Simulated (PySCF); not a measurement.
C₆H₇O (doublet state).
Atom-mapped SMILES: `[CH3:1][C@H:2]1[CH:3]=[CH:4][CH:5][C:6]1=[O:7]` (hydrogens: H8, H9, H10 on C1; H11 on C2; H12 on C3; H13 on C4; H14 on C5)

Geometry (GFN2-xTB, Å), atoms numbered from 1 in this order:
```xyz
14
C6H7O angstrom
C      1.7534   -0.2730    0.3434
C      0.5249    0.3169   -0.3527
C     -0.3603   -0.6981   -0.9826
C     -1.6341   -0.6000   -0.4879
C     -1.7144    0.4115    0.4676
C     -0.4199    1.0263    0.6327
O     -0.1014    1.9283    1.3852
H      1.4485   -1.0252    1.0674
H      2.4236   -0.7320   -0.3794
H      2.2840    0.5176    0.8672
H      0.8651    1.0498   -1.0932
H     -0.0143   -1.4138   -1.7065
H     -2.4613   -1.2199   -0.7897
H     -2.5945    0.7110    1.0062
```

The calculation used PySCF, UKS B3LYP, pcH-1 on C H O, non-relativistic, mean-field spin-orbit, GIAO. Geometry: GFN2-xTB; no solvent, vibrations or thermal averaging. Couplings are sensitive to structure, and on GFN2-xTB geometries they can be far from those on DFT ones. Stability of the SCF solution: not tested. ⟨S²⟩ is 0.775 where a pure state has 0.75.

Principal values of hyperfine tensors in MHz (contact and dipolar terms together), for some of the nuclei:

```tsv
atom	isotope	A1	A2	A3
C3	13C	2.39	3.90	137.11
C5	13C	1.47	2.61	128.84
C4	13C	-60.29	-28.22	-26.09
H12	1H	-59.76	-38.16	-14.80
H14	1H	-55.77	-36.68	-13.90
C6	13C	-32.20	-23.98	-19.17
C2	13C	-16.25	-15.87	-15.07
O7	17O	-80.02	18.21	18.43
```

**Question.** Give the isotropic coupling of each nucleus in MHz and in mT (g = 2.0038), and the anisotropic part.

**Answer.** a_iso = (A1 + A2 + A3)/3, Ti = Ai − a_iso; 1 mT corresponds to 28.046 MHz.

```
atom  a_iso (MHz)  a_iso (mT)      T1      T2     T3
  C3        47.80       1.704  -45.41  -43.90  89.31
  C5        44.31       1.580  -42.84  -41.70  84.54
  C4       -38.20      -1.362  -22.09    9.98  12.11
 H12       -37.57      -1.340  -22.19   -0.58  22.77
 H14       -35.45      -1.264  -20.32   -1.23  21.55
  C6       -25.12      -0.896   -7.09    1.13   5.95
  C2       -15.73      -0.561   -0.52   -0.14   0.66
  O7       -14.46      -0.516  -65.56   32.67  32.89
```

**Question.** What spin density at the nucleus of C2 lies behind its contact coupling (g_N = 1.40482)?

**Answer.** a_FC = 800.24 MHz bohr³ × g_N × ρ(0)/(2S). With a_FC = -15.73 MHz and 2S = 1, ρ(0) = -0.01399 bohr⁻³.

**Question.** H11 (1H, g_N = 5.58569) isn't in the table. Its spin density at the nucleus is 0.004799 bohr⁻³. What is its contact coupling?

**Answer.** By the same relation, a_FC = 21.5 MHz. Its full tensor has the principal values 17.54, 20.71, 26.11 MHz.

**Question.** Name the largest traceless tensor T of the table and describe it.

**Answer.** C3: -45.4, -43.9, 89.3 MHz, axial, in the ratio −1:−1:+2, the form that spin in one p orbital centred on that nucleus gives.

**Question.** What first-order splitting does C5 cause when the field lies along A1, A2 or A3 of its tensor (g taken as isotropic, no quadrupole term)?

**Answer.** 2 lines (I = 1/2), spaced by |A_i|/(g × 13.996): 0.05, 0.09, 4.59 mT along the axes of A1, A2 and A3.

The PySCF run behind this (14 atoms in its input) took 40 s of wall time on one thread of Arm Neoverse V2, with a peak memory of 0.92 GiB. The host was shared, so the time is rough.
